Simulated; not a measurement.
Reactions of `B[Si](F)(F)F`.

Computed with an electronic-structure code on PBE0-D4/def2-TZVP structures; ΔE is electronic, products minus reactants. CCSD(T)/CBS is the MP2 limit (def2-TZVPP, def2-QZVPP) plus CCSD(T) − MP2 in def2-TZVPP, frozen cores. This one scheme is used for every species. Double bonds are as drawn, so ΔE can hold a change between cis and trans. Functionals use def2-TZVPP. For Br outer-core shells are correlated without core-valence functions, which leaves a few kJ/mol of doubt a bond. Scalar relativity is left out up to krypton. Each species was taken in one conformer, which may not be the lowest.

```json
{"reaction": "`B[Si](F)(F)F` + H₂O → `O[Si](F)(F)F` + BH₃", "ωB97M-V (kJ/mol)": "-136", "MP2/CBS(def2) (kJ/mol)": "-139", "CCSD(T)/CBS(def2) (kJ/mol)": "-132"}
{"reaction": "`B[Si](F)(F)F` + `CC(C)(C)NN` → `CC(C)(C)N[Si](F)(F)F` + `BN`", "ωB97M-V (kJ/mol)": "-414", "MP2/CBS(def2) (kJ/mol)": "-425", "CCSD(T)/CBS(def2) (kJ/mol)": "-412"}
{"reaction": "`B[Si](F)(F)F` + `CC` → `CC[Si](F)(F)F` + BH₃", "ωB97M-V (kJ/mol)": "-33", "MP2/CBS(def2) (kJ/mol)": "-34", "CCSD(T)/CBS(def2) (kJ/mol)": "-29"}
{"reaction": "`B[Si](F)(F)F` + `O[SiH](F)N[SiH2]F` → `B[Si](O)(F)F` + `F[SiH2]N[SiH](F)F`", "ωB97M-V (kJ/mol)": "-5", "MP2/CBS(def2) (kJ/mol)": "-4", "CCSD(T)/CBS(def2) (kJ/mol)": "-4"}
{"reaction": "`B[Si](F)(F)F` + `NC/N=C/[SiH3]` → `B/C=N/CN` + `F[Si](F)(F)[SiH3]`", "ωB97M-V (kJ/mol)": "-40", "MP2/CBS(def2) (kJ/mol)": "-36", "CCSD(T)/CBS(def2) (kJ/mol)": "-37"}
{"reaction": "`B[Si](F)(F)F` + `CS[Si](F)(F)F` → `F[Si](F)(F)S[Si](F)(F)F` + `BC`", "ωB97M-V (kJ/mol)": "-140", "MP2/CBS(def2) (kJ/mol)": "-142", "CCSD(T)/CBS(def2) (kJ/mol)": "-133"}
{"reaction": "`B[Si](F)(F)F` + `CB[SiH2]N` → `B[SiH2]N` + `CB[Si](F)(F)F`", "ωB97M-V (kJ/mol)": "-7", "MP2/CBS(def2) (kJ/mol)": "-5", "CCSD(T)/CBS(def2) (kJ/mol)": "-5"}
{"reaction": "`B[Si](F)(F)F` + HBr → `F[Si](F)(F)Br` + BH₃", "ωB97M-V (kJ/mol)": "-106", "MP2/CBS(def2) (kJ/mol)": "-116", "CCSD(T)/CBS(def2) (kJ/mol)": "-104"}
```

Largest T1 diagnostic: 0.013, for `F[Si](F)(F)[SiH3]`.

Wall-clock times of runs on species here (2 to 19 atoms): PBE0-D4/def2-TZVPP single point (23 runs), 0.2 to 15 s each on 2 to 5 threads, plus one NVIDIA H100 GPU for 3 of the runs; PBE0-D4/def2-TZVP vibrational analysis (18 runs), 0.8 s to 3.1 min each on 2 to 4 threads, plus one NVIDIA H100 GPU for one of the runs. They ran on various AMD EPYC, Arm Neoverse and Intel Xeon processors (where recorded). Some hosts and some GPUs were shared with other jobs. The program was a development build.
